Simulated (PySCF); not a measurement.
C2H (SMILES [C-]#C), charge -1, singlet, at a GFN2-xTB geometry; PBE0/6-31+G*, IEF-PCM(water) run with PySCF.

A correct input:

The PySCF input:
```python
from pyscf import gto, scf, dft, solvent

mol = gto.M(
    atom='''
C    -0.000000   -0.000000   -0.479965
C     0.000000    0.000000    0.746059
H    -0.000000   -0.000000   -1.596566
''',
    basis='6-31+g*',
    charge=-1,
    spin=0,
    verbose=4,
)

mf = dft.RKS(mol)
mf.xc = 'pbe0'
mf = mf.PCM()
mf.with_solvent.method = 'IEF-PCM'
mf.with_solvent.eps = 78.3553
mf.kernel()
```

It converges to -76.72592 Eh.

Edit:
```diff
 mf = mf.PCM()
-mf.with_solvent.method = 'IEF-PCM'
+mf.with_solvent.method = 'IEFPCM-SMD'
 mf.with_solvent.eps = 78.3553
```

### Question
What does the program do after this edit?

### Answer
The model's name is misspelt. The program stops before any SCF cycle: `RuntimeError: Unknown implicit solvent model: IEFPCM-SMD`.

Edit:
```diff
 mf.with_solvent.method = 'IEF-PCM'
-mf.with_solvent.eps = 78.3553
+mf.with_solvent.eps = 'water'
 mf.kernel()
```

### Question
Predict the outcome of the edited job.

### Answer
Eps was given the solvent's name. The program stops before any SCF cycle: `TypeError: unsupported operand type(s) for -: 'str' and 'float'`.
